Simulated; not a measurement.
Program: an electronic-structure code. Geometries: PBE0-D4/def2-TZVP. ΔE: electronic, gas phase. CCSD(T)/CBS is the MP2 limit (def2-TZVPP, def2-QZVPP) plus CCSD(T) − MP2 in def2-TZVPP, frozen cores. Functionals use def2-TZVPP. For Se outer-core shells are correlated without core-valence functions, which leaves a few kJ/mol of doubt a bond. Scalar relativity is left out up to krypton. One conformer a species, not always the lowest.

`F[Si](F)([SeH])[SeH]` + `NC(F)[SiH3]` → `NC([SiH3])[SeH]` + `F[Si](F)(F)[SeH]`  (redistribution)

`F[Si](F)([SeH])[SeH]`:

Cartesian coordinates in Å:
```
F -0.187 1.998 0.383
Si 0.355 0.545 0.061
F 1.928 0.671 -0.083
Se 0.078 -0.896 1.765
Se -0.664 -0.004 -1.867
H -1.372 -0.941 1.532
H -0.138 -1.373 -1.791
```

`NC(F)[SiH3]`:

```xyz
10

N     0.407    1.000    1.026
C    -0.031   -0.276    0.635
F     0.942   -1.290    0.865
Si   -0.476   -0.321   -1.217
H     1.198    1.335    0.495
H     0.594    1.080    2.017
H    -0.888   -0.562    1.252
H     0.650    0.289   -1.974
H    -1.714    0.468   -1.445
H    -0.682   -1.723   -1.656
```

`NC([SiH3])[SeH]`:

Z-matrix (Å, degrees):
```
C
Si 1 1.890
Se 1 1.979 2 110.7
N 1 1.453 2 114.6 3 -119.6
H 1 1.092 2 111.0 3 117.9
H 2 1.486 1 107.9 3 65.1
H 2 1.488 1 112.4 3 -56.1
H 2 1.491 1 108.8 3 -177.1
H 3 1.471 1 96.1 2 31.8
H 4 1.013 1 111.7 2 44.8
H 4 1.012 1 111.1 2 -76.7
```

`F[Si](F)(F)[SeH]`:

```xyz
6

F     0.858   -1.495    0.118
Si    0.145   -0.211   -0.450
F    -0.603   -0.605   -1.777
F     1.294    0.803   -0.809
Se   -1.368    0.642    0.951
H    -0.327    0.864    1.966
```

```
         level  ΔE (kcal/mol)
       PBE0-D4          -19.3
       ωB97X-V          -19.9
        B2PLYP          -22.2
           PBE          -17.4
          PBE0          -19.1
MP2/def2-TZVPP          -26.0
  HF/CBS(def2)          -23.6
 MP2/CBS(def2)          -25.4
```

What does CCSD(T)/CBS give? (Best estimate.)

The calculation gave: -23.9 kcal/mol. The listed levels differ from it by 4.6, 4.0, 1.7, 6.5, 4.8, -2.1, 0.3, -1.5 kcal/mol.

Largest T1 diagnostic among the species: 0.012.

From PBE to PBE0 (25 % exact exchange), in def2-TZVPP and without D4, ΔE moves by −1.7 kcal/mol. In def2-TZVPP, CCSD(T) changes the Hartree–Fock value by −1.7 kcal/mol (the triples alone add +0.1 kcal/mol) and MP2 changes it by −3.3 kcal/mol.

CCSD(T)/CBS has its own doubt, a few kJ/mol and more with outer-core shells, so smaller differences from it don't rank the levels.

Wall times of runs on species here (6 to 11 atoms): PBE0-D4/def2-TZVPP single point (4 runs), 1.9 to 4.2 s each; wB97X-V/def2-TZVPP single point (4 runs), 5.5 to 11 s each; MP2/def2-QZVPP single point (4 runs), 13 to 29 s each; PBE0-D4/def2-TZVP relaxation (4 runs), 17 to 51 s each; CCSD(T)/def2-TZVPP single point (4 runs), 90 s to 3 min each; PBE0-D4/def2-TZVP vibrational analysis (3 runs), 66 s to 2.5 min each. They ran on 2 to 4 threads of various Arm Neoverse and Intel Xeon processors. The hosts were shared, and the program was a development build.
